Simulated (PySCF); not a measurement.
# Finite-field polarisability of Xe⁺ (xenon, charge +1)

[Kr] 4d10 5s2 5p5, 2P determinant. All numbers are calculated (PySCF 2.14, scalar relativity through the core potential, in aug-cc-pVTZ-PP with ECP28MDF). Frozen: 4s2 4p6 4d10. Energy changes in a uniform field (μhartree):

| axis | F (au) | HF | MP2 | CCSD | CCSD(T) |
| --- | --- | --- | --- | --- | --- |
| x | 0.0034 | -100.167 | -100.987 | -100.818 | -100.947 |
| x | 0.0068 | -400.706 | -403.993 | -403.318 | -403.837 |
| y | 0.0033 | -98.501 | -99.771 | -99.619 | -99.847 |
| y | 0.0066 | -394.074 | -399.160 | -398.552 | -399.468 |

By symmetry the remaining axis equals y.

(1) Derive α along x at CCSD(T) from the two fields.

(2) And the mean polarisability at each level?

Answers

(1) With ΔE = −αF²/2 − γF⁴/24, α = −(16 ΔE(F) − ΔE(2F))/(6F²) = 17.46 bohr³.

(2) The components xx, yy, zz at CCSD(T) are 17.46, 18.34, 18.34, the third axis being equal by symmetry to one of the two computed. Means: HF 17.84, MP2 18.04, CCSD 18.01, CCSD(T) 18.05 bohr³.
